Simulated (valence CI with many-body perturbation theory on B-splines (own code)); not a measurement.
**Md LXI: fill in the table**

Calculated by configuration interaction combined with many-body perturbation theory (CI+MBPT): five valence electrons over a frozen Dirac-Fock core [Kr], radial functions for each j: 7 s, 7 p, 8 d, 6 f, 4 g, 1 h, with the one-electron correlation potential Σ1, the two-electron term Σ2, the three-electron term Σ3, Breit, model QED; selected CI, second order for the rest, scaled by the run's own slope (own B-spline code, finite nucleus).

No measured spectrum was set against this ion. As an estimate, large intervals hold to a few tenths of a per cent, small ones and those within an open d or f shell to about a per cent. Excitations out of the core, of the other parity, are not computed and may begin above about 215 eV (a cautious bound); beyond it only levels of the ground parity were kept, without lifetimes.

| Level | E (cm⁻¹) |
| --- | --- |
| (4d3/2^4 4d5/2) J=5/2 | 0 |
| (4d3/2^3 4d5/2^2) J=5/2 [a] | 682430 |
| (4d3/2^3 4d5/2^2) J=7/2 [a] | ? |
| (4d3/2^3 4d5/2^2) J=3/2 [a] | 746210 |
| (4d3/2^3 4d5/2^2) J=11/2 | 747930 |
| (4d3/2^3 4d5/2^2) J=9/2 | 773300 |
| (4d3/2^3 4d5/2^2) J=5/2 [b] | 792650 |
| (4d3/2^3 4d5/2^2) J=7/2 [b] | ? |
| (4d3/2^3 4d5/2^2) J=1/2 | 816380 |
| (4d3/2^3 4d5/2^2) J=3/2 [b] | 904660 |
| (4d3/2^2 4d5/2^3) J=5/2 [a] | 1412200 |
| (4d3/2^2 4d5/2^3) J=7/2 [a] | 1458000 |
| (4d3/2^2 4d5/2^3) J=11/2 | 1463900 |
| (4d3/2^2 4d5/2^3) J=9/2 [a] | 1471400 |
| (4d3/2^2 4d5/2^3) J=13/2 | ? |
| (4d3/2^2 4d5/2^3) J=1/2 [a] | ? |
| (4d3/2^2 4d5/2^3) J=3/2 [a] | ? |
| (4d3/2^2 4d5/2^3) J=5/2 [b] | 1505500 |
| (4d3/2^2 4d5/2^3) J=9/2 [b] | ? |
| (4d3/2^2 4d5/2^3) J=7/2 [b] | 1545100 |

Levels are named by their leading jj configuration (3d3/2^4 stands for four electrons in 3d with j = 3/2), which in mixed levels can hold well under half, so a name can repeat and another be missing. Letters in brackets count levels of one name in rising energy.

Problem. The levels stand in rising order. What does the calculation give for the missing energies?

Solution. (4d3/2^3 4d5/2^2) J=7/2 [a] 736990; (4d3/2^3 4d5/2^2) J=7/2 [b] 811370; (4d3/2^2 4d5/2^3) J=13/2 1492400; (4d3/2^2 4d5/2^3) J=1/2 [a] 1492600; (4d3/2^2 4d5/2^3) J=3/2 [a] 1502000; (4d3/2^2 4d5/2^3) J=9/2 [b] 1534900.

Cost: the run behind this took 5.2 min on one thread of Intel Xeon at 2.3 GHz. The host was shared with other jobs.
